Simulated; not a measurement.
H4AlBN, SMILES `N[B-][AlH2]` (charge -1, multiplicity 3).

Cartesian coordinates (Å):
```xyz
7

N     -1.6891    -0.2099     0.0891
B     -0.3266    -0.5244     0.3148
Al     1.5847     0.1336    -0.0166
H     -1.9952     0.6113    -0.4156
H     -2.4543    -0.7573     0.4438
H      2.0011     1.4690    -0.8709
H      2.8794    -0.7223     0.4555
```
Charge -1, spin multiplicity 3.

Question: Give the natural occupations of the active orbitals, the CASSCF energy and the corrected energy for frozen-core SC-NEVPT2@CASSCF(6e,6o)/aug-cc-pVTZ // PBE0-D3(BJ)/def2-TZVPD.

Answer: 
* **natural occupations**: 1.98, 1.98, 1.00, 1.00, 0.02, 0.02
* **CASSCF energy**: -323.4113 Ha
* **corrected energy**: -323.7565 Ha
